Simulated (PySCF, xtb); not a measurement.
Ranking isomers of C2H2BO−

4 gas-phase structures of C2H2BO−, found in a search over its isomers (lower ones may exist). Each was relaxed with GFN2-xTB:

A. `[O-]C1=CB1`, a singlet
B. a singlet given by its coordinates
C. a singlet given by its coordinates
D. `[H]/[C-]=C/B=O`, a singlet

C (Å):

```xyz
6

C    -1.9763    1.0508   -1.0535
C    -1.6866   -0.2311   -1.1006
B    -0.5804   -1.1609   -1.0604
O     0.1349   -2.1734   -1.0578
H    -1.2588    1.9106   -0.9392
H    -3.0119    1.4292   -1.1234
```

Close contacts (Å): C1–C2 1.32, C2–B3 1.45, B3–O4 1.24, C1–H5 1.13, C1–H6 1.10.

B (Å):

```tsv
atom	x (Å)	y (Å)	z (Å)
C	-2.9013	0.2609	-1.4674
C	-1.7090	0.1491	-1.1531
B	-0.3138	0.0229	-0.7781
O	-4.0767	0.3743	-1.7812
H	0.1329	0.5047	0.2347
H	0.4905	-0.5717	-1.4541
```

Close contacts (Å): C1–C2 1.24, C1–O4 1.22, C2–B3 1.45, B3–H5 1.21, B3–H6 1.21.

Make a reasoned guess at their ranking by r2SCAN-D4/def2-SVPD single-point energy.

Calculated order at r2SCAN-D4/def2-SVPD: C (0.000), B (0.445), D (0.497), A (1.015) eV.

Energies above the lowest of each column, in eV; the last columns are at B3LYP-D3(BJ)/def2-SVPD geometries and were run for some of them only (a dash: not run or not comparable):

| structure | GFN2-xTB | HF/STO-3G | r2SCAN-D4/def2-SVPD | B3LYP-D3(BJ)/def2-SVPD |
| --- | --- | --- | --- | --- |
| C | 0.485 | 0.000 | 0.000 | 0.000 |
| B | 0.000 | 0.124 | 0.445 | 0.541 |
| D | 0.954 | 0.143 | 0.497 | – |
| A | 1.183 | 0.692 | 1.015 | – |

B3LYP-D3(BJ)/def2-SVPD puts C lowest of those it was run on; GFN2-xTB picks B. Some further structures that were screened fall inside this span and aren't listed. Flexible structures stand in one conformer each, not always the lowest. Frequencies (B3LYP-D3(BJ)/def2-SVPD) were run for C alone.

Over these structures GFN2-xTB departs from r2SCAN-D4/def2-SVPD by 0.305 eV on average once a common shift is removed. The r2SCAN-D4/def2-SVPD energy: about 8.1 s on a shared host (PySCF 2.14.0, xtb 6.7.1).
